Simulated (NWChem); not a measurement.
System: Al2F6; SMILES of its parts [F][Al]([F])[F].[F][Al]([F])[F]

Output (shortened):

```
             Northwest Computational Chemistry Package (NWChem) 7.3.0
             --------------------------------------------------------

 D2H symmetry detected

                             Geometry "geometry" -> ""
                             -------------------------

 Output coordinates in angstroms (scale by  1.889725989 to convert to a.u.)

  No.       Tag          Charge          X              Y              Z
 ---- ---------------- ---------- -------------- -------------- --------------
    1 Al                  13.0000     0.00000000     1.37869500     0.00000000
    2 Al                  13.0000     0.00000000    -1.37869500     0.00000000
    3 F                    9.0000     0.00000000     0.00000000     1.18068600
    4 F                    9.0000     1.44287000     2.15955300     0.00000000
    5 F                    9.0000    -1.44287000     2.15955300     0.00000000
    6 F                    9.0000     0.00000000     0.00000000    -1.18068600
    7 F                    9.0000     1.44287000    -2.15955300     0.00000000
    8 F                    9.0000    -1.44287000    -2.15955300     0.00000000

 Effective nuclear repulsion energy (a.u.)     589.0371512669

      Symmetry information
      --------------------

 Group name             D2h
 Group number             26
 Group order               8
 No. of unique centers     3

                                 NWChem DFT Module
                                 -----------------

 Summary of "ao basis" -> "ao basis" (spherical)
 ------------------------------------------------------------------------------
       Tag                 Description            Shells   Functions and Types
 ---------------- ------------------------------  ------  ---------------------
 Al                        6-311++g**               14       30   7s6p1d
 F                         6-311++g**               10       22   5s4p1d

      Symmetry analysis of basis
      --------------------------

        ag         42
        au          8
        b1g        24
        b1u        24
        b2g        12
        b2u        36
        b3g        18
        b3u        28

            General Information
            -------------------
          SCF calculation type: DFT
          Wavefunction type:  closed shell.
          No. of atoms     :     8
          No. of electrons :    80
           Alpha electrons :    40
            Beta electrons :    40
          Charge           :     0
          Spin multiplicity:     1
          Use of symmetry is: on ; symmetry adaption is: on
          Maximum number of iterations: 150
          AO basis - number of functions:   192
                     number of shells:    88
          Convergence on energy requested:  1.00D-06
          Convergence on density requested:  1.00D-05
          Convergence on gradient requested:  5.00D-04

              XC Information
              --------------
                  TPSS metaGGA Exchange Functional  1.000
             TPSS03 metaGGA Correlation Functional  1.000

             Grid Information
             ----------------
          Grid used for XC integration:  medium
          Radial quadrature: Mura-Knowles
          Angular quadrature: Lebedev.
          Tag              B.-S. Rad. Rad. Pts. Rad. Cut. Ang. Pts.
          ---              ---------- --------- --------- ---------
          Al                  1.25       88          13.0       590
          F                   0.50       49          13.0       434
          Grid pruning is: on
          Number of quadrature shells:   186
          Spatial weights used:  Erf1

      Superposition of Atomic Density Guess
      -------------------------------------

 Sum of atomic energies:       -1080.19624148

      Non-variational initial energy
      ------------------------------

 Total energy =   -1081.070991
 1-e energy   =   -2681.901992
 2-e energy   =    1011.793849
 HOMO         =      -0.675122
 LUMO         =      -0.095921

      Symmetry analysis of molecular orbitals - initial
      -------------------------------------------------

  Numbering of irreducible representations:

     1 ag          2 au          3 b1g         4 b1u         5 b2g
     6 b2u         7 b3g         8 b3u

  Orbital symmetries:

     1 b2u         2 ag          3 ag          4 b1u         5 ag
     6 b2u         7 b3u         8 b1g         9 ag         10 b2u
    11 b3u        12 b1g        13 ag         14 b2u        15 b1u
    16 b3g        17 ag         18 b2u        19 b1u        20 ag
    21 b3u        22 b1g        23 b2u        24 ag         25 b3g
    26 b3u        27 ag         28 b2u        29 b1g        30 b2g
    31 b3u        32 ag         33 b1u        34 b2u        35 b3g
    36 b1u        37 au         38 b1g        39 b2g        40 b3u
    41 ag         42 b2u        43 b1u        44 b3u        45 ag
    46 b3g        47 b1g        48 b2u        49 ag         50 b1u

------------------------------------------------------------
EAF file 0: "./job.aoints.0" size=84410368 bytes
------------------------------------------------------------
               write      read    awrite     aread      wait
               -----      ----    ------     -----      ----
     calls:      161         0         0         0         0
   data(b): 8.44e+07  0.00e+00  0.00e+00  0.00e+00
   time(s): 0.00e+00  0.00e+00  0.00e+00  0.00e+00  0.00e+00
rate(mb/s): 0.00e+00  0.00e+00
------------------------------------------------------------

     ---------------------------------------------
      Total Density - Mulliken Population Analysis
     ---------------------------------------------

    Atom       Charge   Shell Charges
 -----------   ------   -------------------------------------------------------
    1 Al  13    11.81   0.79  1.18  0.98  1.01  0.44  0.47  2.10  3.82  0.35  0.29  0.29 -0.04 -0.13  0.24
    2 Al  13    11.81   0.79  1.18  0.98  1.01  0.44  0.47  2.10  3.82  0.35  0.29  0.29 -0.04 -0.13  0.24
    3 F    9     9.28   1.08  0.92  1.20  1.08  2.51  0.92  1.92 -0.23 -0.10  0.00
    4 F    9     9.45   1.08  0.92  1.22  1.10  2.57  0.91  1.87 -0.21 -0.01  0.00
    5 F    9     9.45   1.08  0.92  1.22  1.10  2.57  0.91  1.87 -0.21 -0.01  0.00
    6 F    9     9.28   1.08  0.92  1.20  1.08  2.51  0.92  1.92 -0.23 -0.10  0.00
    7 F    9     9.45   1.08  0.92  1.22  1.10  2.57  0.91  1.87 -0.21 -0.01  0.00
    8 F    9     9.45   1.08  0.92  1.22  1.10  2.57  0.91  1.87 -0.21 -0.01  0.00

   convergence    iter        energy       DeltaE   RMS-Dens  Diis-err
 ---------------- ----- ----------------- --------- --------- ---------
 d= 0,ls=0.0,diis     1  -1084.4465749359 -1.67D+03  1.27D-02  2.73D+00
 d= 0,ls=0.0,diis     2  -1083.9932518824  4.53D-01  7.75D-03  8.91D+00
 d= 0,ls=0.0,diis     3  -1084.6811218845 -6.88D-01  1.31D-03  1.18D-01
 d= 0,ls=0.0,diis     4  -1084.6813179919 -1.96D-04  5.85D-04  1.15D-01
 d= 0,ls=0.0,diis     5  -1084.6892168827 -7.90D-03  1.47D-04  1.20D-03
  Resetting Diis
 d= 0,ls=0.0,diis     6  -1084.6893063652 -8.95D-05  1.23D-05  2.23D-05
 d= 0,ls=0.0,diis     7  -1084.6893078563 -1.49D-06  3.78D-06  5.09D-07
 d= 0,ls=0.0,diis     8  -1084.6893078406  1.56D-08  2.09D-06  5.23D-07

         Total DFT energy =    -1084.689307840647
      One electron energy =    -2685.255008816213
           Coulomb energy =     1112.136780512768
    Exchange-Corr. energy =     -100.608230804146
 Nuclear repulsion energy =      589.037151266943

 Numeric. integr. density =       79.999999414545

                  Occupations of the irreducible representations
                  ----------------------------------------------

                     irrep           alpha         beta
                     --------     --------     --------
                     ag               10.0         10.0
                     au                1.0          1.0
                     b1g               5.0          5.0
                     b1u               5.0          5.0
                     b2g               2.0          2.0
                     b2u               8.0          8.0
                     b3g               3.0          3.0
                     b3u               6.0          6.0

                       DFT Final Molecular Orbital Analysis
                       ------------------------------------

 Vector   38  Occ=2.000000D+00  E=-3.805879D-01  Symmetry=b2g
              MO Center=  1.0D-13,  1.2D-12,  5.2D-16, r^2= 6.9D+00
   Bfn.  Coefficient  Atom+Function         Bfn.  Coefficient  Atom+Function
  ----- ------------  ---------------      ----- ------------  ---------------
    91      0.219638  4 F  pz               113     -0.219638  5 F  pz
   157      0.219638  7 F  pz               179     -0.219638  8 F  pz
    95      0.199648  4 F  pz               117     -0.199648  5 F  pz
   161      0.199648  7 F  pz               183     -0.199648  8 F  pz
    87      0.153903  4 F  pz               109     -0.153903  5 F  pz

 Vector   39  Occ=2.000000D+00  E=-3.763935D-01  Symmetry=b1g
              MO Center=  8.4D-14, -2.6D-14, -6.8D-16, r^2= 7.1D+00
   Bfn.  Coefficient  Atom+Function         Bfn.  Coefficient  Atom+Function
  ----- ------------  ---------------      ----- ------------  ---------------
    90      0.178314  4 F  py               112     -0.178314  5 F  py
   156      0.178314  7 F  py               178     -0.178314  8 F  py
    94      0.170245  4 F  py               116     -0.170245  5 F  py
   160      0.170245  7 F  py               182     -0.170245  8 F  py
    89     -0.135998  4 F  px               111     -0.135998  5 F  px

[...]
```

Level: TPSS/6-311++G** (spherical d). Structure relaxed at the B3LYP/6-31G* (spherical d) level.

### Question
Which NWChem input produces such a log?

### Answer
Several could match; the one computed here: the input that was run:
```
start job
memory heap 200 mb stack 900 mb global 1100 mb
geometry units angstroms noautoz
  Al     0.000000     1.378695     0.000000
  Al     0.000000    -1.378695     0.000000
  F      0.000000     0.000000     1.180686
  F      1.442870     2.159553     0.000000
  F     -1.442870     2.159553     0.000000
  F      0.000000     0.000000    -1.180686
  F      1.442870    -2.159553     0.000000
  F     -1.442870    -2.159553     0.000000
end
basis spherical
  Al library 6-311++g**
  F library 6-311++g**
end
dft
  xc xtpss03 ctpss03
  iterations 150
  semidirect filesize 400000000
  mulliken
end
task dft energy
```
